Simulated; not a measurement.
Reactions of CH6F2GeSi (`[CH3][GeH]([F])[SiH2]F`).

Program: an electronic-structure code. Geometries: PBE0-D4/def2-TZVP. ΔE: electronic, gas phase. CCSD(T)/CBS adds triple-zeta CCSD(T) − MP2 to the extrapolated MP2 energy (def2 sets, frozen cores). This one scheme is used for every species. DFT in def2-TZVPP. For Ge outer-core shells are correlated without core-valence functions, which leaves a few kJ/mol of doubt a bond. Scalar relativity is left out up to krypton. Each species was taken in one conformer, which may not be the lowest.

```tsv
reaction	PBE-D4 (kJ/mol)	HF/CBS(def2) (kJ/mol)	CCSD(T)/CBS(def2) (kJ/mol)
`[CH3][GeH]([F])[SiH2]F` + `[SiH3][GeH3]` → `F[SiH2][GeH2][SiH3]` + `[CH3][GeH2][F]`	-10	-12	-14
`[CH3][GeH]([F])[SiH2]F` + `C1=NCC1` → `F[SiH2]C1C=NC1` + `[CH3][GeH2][F]`	6	-5	-5
`[CH3][GeH]([F])[SiH2]F` + `BO` → `BO[SiH2]F` + `[CH3][GeH2][F]`	-76	-133	-103
`[CH3][GeH]([F])[SiH2]F` + NH₃ → `N[SiH2]F` + `[CH3][GeH2][F]`	-55	-91	-72
`[CH3][GeH]([F])[SiH2]F` + H₂O → `O[SiH2]F` + `[CH3][GeH2][F]`	-92	-138	-110
`[CH3][GeH]([F])[SiH2]F` + CH₃NH₂ → `CN[SiH2]F` + `[CH3][GeH2][F]`	-59	-89	-76
```

Largest T1 diagnostic: 0.014, for `BO`.

Wall-clock times of runs on species here (3 to 12 atoms): PBE-D4/def2-TZVPP single point (14 runs), 0.25 to 3.9 s each on 2 to 4 threads; PBE0-D4/def2-TZVP vibrational analysis (11 runs), 0.8 s to 3.2 min each on 2 threads. They ran on various AMD EPYC, Arm Neoverse and Intel Xeon processors (where recorded). Some hosts were shared, and the program was a development build.
